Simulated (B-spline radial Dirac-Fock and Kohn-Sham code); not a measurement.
## 6p1/2 photoionisation of Bh³⁺ near threshold

System: the Bh³⁺ ion, configuration [Rn] 5f14 6d4 (predicted ground configuration). The computed 6p1/2 threshold is 103.0 eV; without correlation, outer thresholds are uncertain by 1 to 2 eV. With an open shell the threshold is an average over the terms of the final ion.

Input of the calculation (task.json; shells as n, l, electrons):

```json
{"items": [{
  "Z": 107,
  "q": 3,
  "cfg": [[1, 0, 2], [2, 0, 2], [2, 1, 6], [3, 0, 2], [3, 1, 6], [3, 2, 10], [4, 0, 2], [4, 1, 6], [4, 2, 10], [4, 3, 14], [5, 0, 2], [5, 1, 6], [5, 2, 10], [5, 3, 14], [6, 0, 2], [6, 1, 6], [6, 2, 4]],
  "A": 270,
  "rrms": 5.9733,
  "do": ["binding", "quiet", "photo", "scan"],
  "hv": [129.0, 300, 318.0, 600, 752.0, 1253.6, 2800.0, 4000, 4300.0, 5414.7, 6000, 7720.0, 12000, 17479.3, 21900.0, 22300.0]
}]}
```

Run with: `python xray_run.py task.json out`

The computed values come from a radial finite-basis atomic code: independent-particle photoionisation in a Dirac-Hartree-Slater potential with a Latter tail, all multipoles, thresholds from Dirac-Fock ΔSCF. Interchannel coupling and autoionising resonances are not included, so magnitudes near threshold are approximate.

```csv
kinetic energy (eV),σ (Mb),β
1.5,1.20,1.89
1.9,1.19,1.90
2.3,1.17,1.91
2.9,1.16,1.92
3.7,1.14,1.92
4.6,1.12,1.93
5.7,1.09,1.93
7.2,1.05,1.93
9.0,1.01,1.93
11.2,0.957,1.93
14.0,0.898,1.92
17.5,0.832,1.91
21.9,0.753,1.90
27.4,0.666,1.88
34.2,0.574,1.85
42.8,0.479,1.81
53.5,0.387,1.76
66.9,0.301,1.69
83.7,0.225,1.61
104.7,0.162,1.51
130.9,0.113,1.38
163.6,0.0769,1.21
204.6,0.0508,1.01
255.8,0.0327,0.78
319.9,0.0207,0.53
400.0,0.0130,0.29
```

The cross section shows no minimum in this range. It is largest at the lowest energy, 1.20 Mb. β ranges from 0.29 (at 400.0 eV) to 1.93.
